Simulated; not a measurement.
The nuclear charge of the francium ion Fr2+ is varied continuously with 85 electrons held in [Hg] 6p5. Method: non-relativistic Kohn-Sham, PBE, spin-polarised, spherical densities, point nucleus; open shells are filled with parallel spins first (spin-orbit coupling, left out, can overturn this in heavy ions); relativity is left out, which matters for an element this heavy; computed with a radial shooting solver on a logarithmic mesh with Libxc functionals. By the Hellmann-Feynman theorem dE/dZ = E(electron-nucleus)/Z, the electronic potential at the nucleus.

Z      E (hartree)  E(electron-nucleus)/Z (hartree)  HOMO  e(HOMO) (eV)  <r> HOMO (bohr)
86.5   -22173.3125                         -608.602    6p       -20.668            2.303
86.75  -22325.7474                         -610.877    6p       -23.356            2.254
87     -22478.7506                         -613.149    6p       -26.126            2.209
87.25  -22632.3218                         -615.420    6p       -28.978            2.167
87.5   -22786.4606                         -617.690    6p       -31.908            2.127
87.75  -22941.1667                         -619.958    6p       -34.916            2.089
88     -23096.4397                         -622.226    6p       -37.998            2.053

The central difference of E at Z = 87 is -613.149 hartree, to compare with the third column; the second derivative is -9.09 hartree.

Cost: 7 timed runs behind this took 0.31 to 0.33 s of wall time each (median 0.32 s), on one thread (processor not recorded).
